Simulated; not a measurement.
Results of a calculation; reference values are marked as such.
F4+, 5 electrons, occupied as [He] 2s2 2p1. Level of theory: non-relativistic Kohn-Sham, exchange-only B88, spin-polarised, spherical densities, point nucleus; open shells are filled with parallel spins first (a radial shooting solver on a logarithmic mesh with Libxc functionals).

Local quantities along the radius. ELF = 1/(1 + alpha^2) is the electron localisation function; alpha = (tau - tau_W)/tau_unif compares the Pauli kinetic energy density with that of the uniform gas (summed over spins).

```
   r/bohr * ELF (the largest magnitude, 1, reaches the edge; | marks zero)
 0.006127 |                                                      *
 0.007483 |                                                      *
  0.00914 |                                                      *
  0.01116 |                                                      *
  0.01363 |                                                      *
  0.01665 |                                                      *
  0.02018 |                                                      *
  0.02465 |                                                      *
   0.0301 |                                                      *
  0.03677 |                                                      *
  0.04491 |                                                      *
  0.05441 |                                                      *
  0.06646 |                                                      *
  0.08118 |                                                      *
  0.09915 |                                                      *
   0.1211 |                                                      *
   0.1479 |                                                      *
   0.1792 |                                                    *
   0.2189 |                                           *
   0.2674 |                *
   0.3266 |    *
   0.3989 |    *
   0.4872 |                  *
   0.5903 |                                        *
    0.721 |                                                 *
   0.8806 |                                                  *
    1.076 |                                                 *
    1.314 |                                             *
    1.605 |                                 *
    1.944 |           *
    2.375 |*
      2.9 *
```

On this mesh the ELF has minima near r = 0.36 bohr, which separate the shells, and maxima near 0.88 (0.93).

Self-consistent cycle (total energy in hartree, residual of the potential): 1: -91.848096, 3e+00; 2: -91.988007, 2e+00; 3: -92.099822, 4e-02; 4: -92.099863, 2e-02; 5: -92.099871, 7e-04; 6: -92.099871, 9e-06; 7: -92.099871, 1e-05; 8: -92.099871, 8e-08; 9: -92.099871, 4e-08; 10: -92.099871, 2e-08; 11: -92.099871, 2e-08; 12: -92.099871, 6e-10.

The calculation behind this needed 0.08 s (wall time) on one thread (processor not recorded).
